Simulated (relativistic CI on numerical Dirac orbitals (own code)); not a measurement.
Radial Dirac CI calculation of Be.

Command:

```sh
python run_levels.py task.json out
```

Input:

```
atom Be  Z=4  charge=0  electrons=4
nucleus A=9  rms_radius_fm=2.5190
hamiltonian dirac-coulomb  breit=on  qed=on  c_scale=1
orbitals kli  potential=per-configuration
slater_scale 1
correlation none
mixing on
grid step=0.0125 r_max=102.8
scf mixing=0.4 start=bare max_iterations=150 tolerance=2e-08 node_fill=0.05
configurations
  [He] 2s2
  [He] 2s 2p
  [He] 2p2
  [He] 2s 3s
  [He] 2s 3p
end
```

Output:

```
SCF 1: [He] 2s2
 iter      energy (Ha)   residual   last orbital (Ha)
    1       -13.718297   1.22e+00     -2.00053
    2       -14.273857   7.10e-01     -1.17861
    3       -14.565071   1.33e-01     -0.29082
    4       -14.574447   3.41e-02     -0.34676
    5       -14.575197   2.96e-03     -0.30870
    6       -14.575196   3.02e-04     -0.30781
    7       -14.575200   1.92e-05     -0.30742
    8       -14.575200   5.57e-06     -0.30744
    9       -14.575200   1.50e-06     -0.30744
   10       -14.575200   8.42e-08     -0.30744
   11       -14.575200   6.35e-09     -0.30744
SCF 2: [He] 2s 2p
 iter      energy (Ha)   residual   last orbital (Ha)
    1       -13.447032   1.24e+00     -2.00011
    2       -14.116710   7.13e-01     -1.09691
    3       -14.453703   2.12e-01     -0.18851
    4       -14.476989   3.99e-02     -0.26238
    5       -14.478561   5.75e-03     -0.20557
    6       -14.478623   3.51e-03     -0.20914
    7       -14.478646   8.92e-05     -0.20744
    8       -14.478647   5.09e-05     -0.20735
    9       -14.478647   1.70e-06     -0.20731
   10       -14.478647   9.74e-07     -0.20732
   11       -14.478647   1.88e-08     -0.20732
SCF 3: [He] 2p2
 iter      energy (Ha)   residual   last orbital (Ha)
    1       -13.055448   1.30e+00     -2.00011
    2       -13.884847   7.29e-01     -1.05972
    3       -14.291870   2.16e-01     -0.18654
    4       -14.320482   3.09e-02     -0.24893
    5       -14.321125   1.12e-02     -0.21012
    6       -14.321225   1.87e-03     -0.20740
      ... 17 steps not shown
SCF 5: [He] 2s 3p
 iter      energy (Ha)   residual   last orbital (Ha)
    1       -13.593205   1.19e+00     -0.88895
    2       -14.087507   6.87e-01     -0.46140
    3       -14.330744   1.22e-01     -0.07578
    4       -14.337038   8.78e-02     -0.07698
    5       -14.347704   1.44e-02     -0.06896
    6       -14.348988   4.01e-03     -0.06981
    7       -14.348774   3.30e-03     -0.07080
    8       -14.348743   9.18e-04     -0.06986
    9       -14.348715   4.00e-04     -0.06986
   10       -14.348676   1.76e-04     -0.06985
   11       -14.348693   4.67e-06     -0.06984
   12       -14.348693   5.24e-06     -0.06984
   13       -14.348692   1.39e-07     -0.06984
   14       -14.348692   6.90e-08     -0.06984
   15       -14.348692   3.22e-10     -0.06984
orbital energies (Ha): 1s -4.1308  2s -0.3074
configuration averages (Ha): Dirac-Coulomb, Breit, QED
  2s2                            -14.575200    0.000702    0.000359
  2s 2p                          -14.478647    0.000692    0.000353
  2p2                            -14.321250    0.000682    0.000345
  2s 3s                          -14.375267    0.000691    0.000356
  2s 3p                          -14.348692    0.000689    0.000355
levels: no., configuration, term, J, E (cm-1), weight
   1 2s2                    1S   0                0.0  0.90
   2 2s 2p                  3P*  0            22010.0  1.00
   3 2s 2p                  3P*  1            22010.3  1.00
   4 2s 2p                  3P*  2            22012.2  1.00
   5 2s 2p                  1P*  1            48868.9  0.78
   6 2s 3s                  3S   1            51344.6  1.00
   7 2s 3s                  1S   0            54743.7  1.00
   8 2s 3p                  3P*  0            57791.1  1.00
   9 2s 3p                  3P*  1            57791.4  1.00
  10 2s 3p                  3P*  2            57791.9  1.00
  11 2p2                    3P   0            60386.6  1.00
  12 2p2                    3P   1            60387.8  1.00
  13 2p2                    3P   2            60389.1  1.00
  14 2s 3p                  1P*  1            61865.8  0.78
lowest total energy -14.612058 Ha
end: converged
```

Against the reference input this run has: start potential bare. The reference run ends at -14.612058 Ha with Breit and QED terms. The change (start potential bare) leaves the energy and the levels as they were.

With so few configurations and no correlation, terms lie too far apart (by 10 to 50 % or more near neutrality), their order can be wrong, and levels of other configurations are missing.
